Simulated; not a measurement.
Consider the atomization: `C[SiH2][AlH][S][AlH2]` → 2 Al• + C• + 8 H• + S• + Si•.

Gas-phase electronic energies from the program, PBE0-D4/def2-TZVP geometries. CCSD(T)/CBS adds triple-zeta CCSD(T) − MP2 to the extrapolated MP2 energy (def2 sets, frozen cores). This one scheme is used for every species, atoms too. For atomizations the MP2-based limit and the directly extrapolated one differ by several kJ/mol either way, and by 10 to 25 for some Ge, Se and Sn compounds, so smaller differences from it don't rank the levels. Functionals use def2-TZVPP. HSE06 is defined as in plane-wave codes. No spin–orbit coupling; open shells (•) take unrestricted orbitals. Spin–orbit coupling would lower the free atoms: a little for Al, C, S, Si. Each species was taken in one conformer, which may not be the lowest.

`C[SiH2][AlH][S][AlH2]`:

Cartesian coordinates in Å:
```
C 0.750 1.146 1.571
Si -0.681 -0.012 1.173
Al -0.068 -1.989 -0.154
S -0.066 -2.010 -2.350
Al -0.113 0.125 -2.769
H 1.536 0.620 2.117
H 1.180 1.558 0.657
H 0.403 1.975 2.191
H -1.769 0.745 0.484
H -1.269 -0.503 2.458
H 0.293 -3.394 0.490
H 0.135 1.163 -1.600
H -0.331 0.575 -4.267
```

Q: What is ΔE at CCSD(T)/CBS? (Estimate.)

A: Computed: +961.1 kcal/mol.

Q: What do these levels give: HSE06-D4, ωB97X-V, PBE, BHLYP, CCSD(T)/def2-SVP, MP2/CBS(def2)? (Best estimate.)

A: Computed: HSE06-D4 952.1, ωB97X-V 966.3, PBE 946.1, BHLYP 933.3, CCSD(T)/def2-SVP 902.2, MP2/CBS(def2) 961.6 kcal/mol.

Largest T1 diagnostic among the species: 0.018.

From BLYP to BHLYP (50 % exact exchange), in def2-TZVPP and without D4, ΔE moves by +7.4 kcal/mol. In def2-TZVPP, CCSD(T) changes the Hartree–Fock value by +204.4 kcal/mol (the triples alone add +10.8 kcal/mol) and MP2 changes it by +205.0 kcal/mol; breaking electron pairs costs correlation energy, which Hartree–Fock lacks. At CCSD(T), def2-SVP lies −58.8 kcal/mol from the extrapolated value and def2-TZVPP −25.0 kcal/mol: correlation converges slowly with the basis, and small sets miss more of it in the bonded molecule than in its fragments.

Wall-clock times of runs on species here (13 atoms): CCSD(T)/def2-SVP single point, 6 s; PBE0-D4/def2-TZVPP single point, 6 s; wB97X-V/def2-TZVPP single point, 14 s; PBE0-D4/def2-TZVP relaxation, 2.5 min; PBE0-D4/def2-TZVP vibrational analysis, 4.6 min; CCSD(T)/def2-TZVPP single point, 13 min. They ran on 4 threads of Arm Neoverse V1. The hosts were shared, so the times are rough. The program was a development build.
